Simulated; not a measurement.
Reactions of `C[O][Mg][OH]`.

Computed with an electronic-structure code on PBE0-D4/def2-TZVP structures; ΔE is electronic, products minus reactants. CCSD(T)/CBS is the MP2 limit (def2-TZVPP, def2-QZVPP) plus CCSD(T) − MP2 in def2-TZVPP, frozen cores. This one scheme is used for every species, atoms too. DFT in def2-TZVPP. Open shells (•) are unrestricted, without spin–orbit coupling. Spin–orbit coupling would lower the free atoms: a little for C, O. Bonds to Ge, Mg are less sure, by a few kJ/mol each and by 10 to 20 or more in all where they break to atoms, as the def2 sets lack core-valence functions. Scalar relativity is left out up to krypton. Each species was taken in one conformer, which may not be the lowest.

```csv
reaction,CCSD(T)/CBS(def2) (kJ/mol)
`C[O][Mg][OH]` + H–F → `[OH][Mg][F]` + CH₃OH,-59
`C[O][Mg][OH]` + H–F → `C[O][Mg][F]` + H₂O,-60
`C[O][Mg][OH]` + CH₃OH → `C[O][Mg][O]C` + H₂O,?
`C[O][Mg][OH]` + silanol → `[OH][Mg][O][SiH3]` + CH₃OH,-42
`C[O][Mg][OH]` → C• + 4 H• + Mg (atom) + 2 O•,2864
`C[O][Mg][OH]` + `[NH2][GeH]([F])[Cl]` → `C[NH][GeH]([F])[Cl]` + `[OH][Mg][OH]`,-19
`C[O][Mg][OH]` + `[MgH][SH]` → `C[S][MgH]` + `[OH][Mg][OH]`,-26
`C[O][Mg][OH]` → `C[O][Mg]`• + `[OH]`•,?
```

**Question.** Fill in the missing values. (Estimate.)

**Answer.** The calculation gave: `C[O][Mg][OH]` + CH₃OH → `C[O][Mg][O]C` + H₂O: -1.4 kJ/mol; `C[O][Mg][OH]` → `C[O][Mg]`• + `[OH]`•: +478.4 kJ/mol.

Largest T1 diagnostic: 0.012, for `C[O][Mg]`•.

Wall-clock times of runs on species here (2 to 11 atoms): PBE0-D4/def2-TZVPP single point (16 runs), 0.15 to 7 s each on 2 to 4 threads; PBE0-D4/def2-TZVP vibrational analysis (16 runs), 0.8 s to 4.4 min each on 2 to 4 threads, plus one NVIDIA H100 GPU for one of the runs. They ran on various AMD EPYC and Arm Neoverse processors (where recorded). Some hosts and some GPUs were shared, so the times are rough. The program was a development build.
